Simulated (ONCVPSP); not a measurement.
Zr (Z = 40): ONCV pseudisation with PBE, scalar-relativistic reference atom.

Zr (Z = 40), optimised norm-conserving Vanderbilt (ONCV), made with ONCVPSP 4.0.1 (PBE, scalar-relativistic). Core [Ar] 3d10, reference 4s2 4p6 4d2 5s0.5 (charge +1.5). Waves: 4s+5s: rc 2.20 bohr, ncon 4, nbas 7, qcut 6.3 1/bohr, 2 projectors; 4p: rc 1.55 bohr, ncon 5, nbas 8, qcut 5.8 1/bohr, 2 projectors, debl 1.9 Ha; 4d: rc 1.75 bohr, ncon 4, nbas 7, qcut 4.8 1/bohr, 2 projectors, debl 2.2 Ha. Local part: polynomial inside 1.35 bohr (lpopt 5, dvloc0 -1 Ha). Core correction: Teter function, fcfact 3.5, rcfact 1.55.

All-electron outer shells of the reference configuration (PBE, scalar-relativistic, ld1.x):

```
shell  level (eV)  outermost node (bohr)  outermost maximum (bohr)
   3d     -185.18                      –                      0.35
   4s      -64.95                   0.55                      1.08
   4p      -42.90                   0.56                      1.17
   4d      -13.53                   0.58                      1.57
   5s      -12.92                   1.46                      2.93
```

Calculated quality:

* Cutoffs needed: 51 Ha and 76 Ha (the cutoffs (Ha) at which the residual kinetic energy of the hardest occupied pseudo-wave falls to 1 and 0.1 mHa per electron)
* Ghost test: no bound ghost flagged; GHOST(+) flagged for s at 107.0 eV
* Largest excitation error: -7.6 meV (all-electron minus pseudo) for 4s2 4p6 4d1 5s2 5p1, out of 4 test configurations
* rms error of d²Exc/dni dnj: 2.92 mHa without and 2.24 mHa with the model core

Generation and tests took about 8 s on one core of a shared server CPU.
